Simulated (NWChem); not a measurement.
```json
[
 {"": "A", "SMILES": "[NH]=[Zr]([NH2])[NH2]", "formula": "ZrN3H5", "geometry optimised at": "PBE0/def2-SVP"},
 {"": "B", "SMILES": "[In]([F])([CH3])[OH]", "formula": "CH4FInO", "geometry optimised at": "PBE0/def2-SVP"},
 {"": "C", "SMILES": "O[Si](F)(Cl)Cl", "formula": "SiHOCl2F", "geometry optimised at": "PBE-D3(BJ)/def2-SVP"},
 {"": "D", "SMILES": "[F][Sr][Br]", "formula": "SrBrF", "geometry optimised at": "PBE0/def2-SVP"}
]
```

### Question
Rank by dipole moment, lowest first, as NWChem gives it at B3LYP/def2-SVP; def2 core potentials past Kr. Flexible species stand in one conformer each, which need not be the lowest.

### Answer
C (1.84 D), B (2.48 D), A (2.95 D), D (4.97 D)
